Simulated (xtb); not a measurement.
H₄AlSi, SMILES `[SiH3][AlH-]` (excited triplet) (charge -1, multiplicity 3), GFN2-xTB in xtb. Convergence was not reached.

```
xtb start.xyz --ohess tight --gfn 2 --chrg -1 --uhf 2 --iterations 400

# start.xyz
6

Al     1.595689    -0.633410    -0.286847
Si    -0.663650    -0.064383    -0.013822
H      2.565329     0.519415     0.206143
H     -1.419077    -0.618464    -1.152228
H     -0.870670     1.393166    -0.004658
H     -1.207621    -0.596324     1.251411
```

The last lines of the output:

```
         9                         -0.2248050              -6.1173
        10                         -0.1545645              -4.2059
        11                         -0.0914031              -2.4872
        12                         -0.0730940              -1.9890
       ...                                ...                  ...
        22                          1.7888163              48.6762
      -------------------------------------------------------------
                  HL-Gap            0.0280464 Eh            0.7632 eV
             Fermi-level           -0.3509220 Eh           -9.5491 eV

 transition dipole moment (au) for excitation:           6           7
     X       Y       Z
  -0.2427  -0.0269  -0.4680  total (au/Debye):    0.528   1.342
 dE (eV)             :    5.129
 oscillator strength :  0.49517E-01


         :::::::::::::::::::::::::::::::::::::::::::::::::::::
         ::                     SUMMARY                     ::
         :::::::::::::::::::::::::::::::::::::::::::::::::::::
         :: total energy              -6.260913467192 Eh    ::
         :: gradient norm              0.517135771242 Eh/a0 ::
         :: HOMO-LUMO gap              0.763181382476 eV    ::
         ::.................................................::
         :: SCC energy                -6.302898152766 Eh    ::
         :: -> isotropic ES           -2.762271855399 Eh    ::
         :: -> anisotropic ES         -0.050265486505 Eh    ::
         :: -> anisotropic XC         -0.043666644458 Eh    ::
         :: -> dispersion             -0.001859161157 Eh    ::
         :: repulsion energy           0.041984685574 Eh    ::
         :: add. restraining           0.000000000000 Eh    ::
         :: total charge              -1.000000000009 e     ::
         :::::::::::::::::::::::::::::::::::::::::::::::::::::

last geometry written to: xtblast.xyz

########################################################################
[ERROR] Program stopped due to fatal error
-7- Geometry optimization failed
-6- xtb_geoopt: Trying to recover from failed geometry optimization
-5- xtb_geoopt: Geometry optimization did not converge
-4- optimizer_ancopt: Could not relax/optimize structure
-3- optimizer_relax: SCF not converged, aborting...
-2- xtb_calculator_singlepoint: Electronic structure method terminated
-1- scf: Self consistent charge iterator did not converge
########################################################################
```
